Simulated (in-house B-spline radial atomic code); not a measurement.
A radial electron density 4πr²n(r) was computed for an atom or ion in its tabulated ground configuration with a B-spline radial code for spherical atoms; method: Dirac-Hartree-Fock, average of configuration. Columns: r (bohr), 4πr²n(r) (electrons per bohr), bar.

```
0.000348    4.197 #
0.000434    5.846 ##
 0.00054     8.06 ##
0.000673    11.07 ###
0.000838    15.06 ####
 0.00104    20.24 #####
  0.0013    27.19 #######
 0.00162    35.95 #########
 0.00202    46.87 ############
 0.00251    59.81 ###############
 0.00313    74.96 ###################
 0.00389    91.19 #######################
 0.00485    107.6 ############################
 0.00604      122 ###############################
 0.00752    132.1 ##################################
 0.00936    135.7 ###################################
  0.0117    132.3 ##################################
  0.0145      125 ################################
  0.0181    119.3 ###############################
  0.0225    122.7 ################################
   0.028    138.2 ####################################
  0.0349    159.4 #########################################
  0.0435    170.9 ############################################
  0.0541      162 ##########################################
  0.0674    142.6 #####################################
   0.084    138.4 ####################################
   0.105    156.3 ########################################
    0.13    163.3 ##########################################
   0.162    134.6 ###################################
   0.202    101.5 ##########################
   0.251    104.6 ###########################
   0.313    116.6 ##############################
    0.39    93.85 ########################
   0.486    55.97 ##############
   0.605     38.2 ##########
   0.753    33.06 #########
   0.938    23.98 ######
    1.17    14.13 ####
    1.45     9.02 ##
    1.81     5.96 ##
    2.26    3.015 #
    2.81   0.9824 
     3.5   0.1795 
    4.36  0.01634 
    5.42 0.0006545 
    6.76 8.593e-06
```

Q: Which atom or ion is it?
A. Fr4+
B. Ac5+
C. Ac4+
D. Th4+

A: C. The area under the curve, ∫4πr²n dr = ∫r·4πr²n d(ln r) on this logarithmic grid, is 85 electrons, which only this option has. The configuration is [Xe] 4f14 5d10 6s2 6p5.

Cost: a run of the calculation behind this took 1.4 s (wall time) on one thread (processor not recorded).
